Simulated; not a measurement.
Values are calculated unless marked as measured or tabulated.
Kinetic energies: the exact non-interacting value of the Kohn-Sham orbitals and orbital-free approximations, as 100 (|E| - |E exact|)/|E exact|, negative where the magnitude is too small. Species: B2+ [He] 2s1; Yb2+ [Xe] 4f14; In3+ [Kr] 4d10; Ac2+ [Rn] 7s1. Code: a radial shooting solver on a logarithmic mesh with Libxc functionals. Model: non-relativistic Kohn-Sham, LDA (Slater exchange, Perdew-Wang correlation), spin-polarised, spherical densities, point nucleus. Every spin shell is full or empty, so the densities are truly spherical. Functionals are evaluated on that one density, not self-consistently.

| functional | B2+ | Yb2+ | In3+ | Ac2+ |
|---|---|---|---|---|
| exact (hartree) | 23.0089 | 13382.2 | 5732.10 | 23709.0 |
| Thomas-Fermi | -9.99 | -4.89 | -5.32 | -4.45 |
| von Weizsacker | -5.04 | -62.94 | -58.19 | -65.87 |
| TF + vW/5 | +9.00 | +2.52 | +3.04 | +2.38 |
| LC94 | +0.36 | -0.06 | +0.07 | +0.04 |
| revAPBEK | +1.15 | +0.12 | +0.30 | +0.19 |
| Perdew 92 | +0.58 | -0.77 | -0.67 | -0.65 |
| PG1 | +48.76 | +13.00 | +15.19 | +11.90 |
| Ernzerhof | +3.34 | -0.55 | -0.39 | -0.46 |

Cost: 4 timed runs behind this took 0.13 to 0.46 s of wall time each, on one thread (processor not recorded).
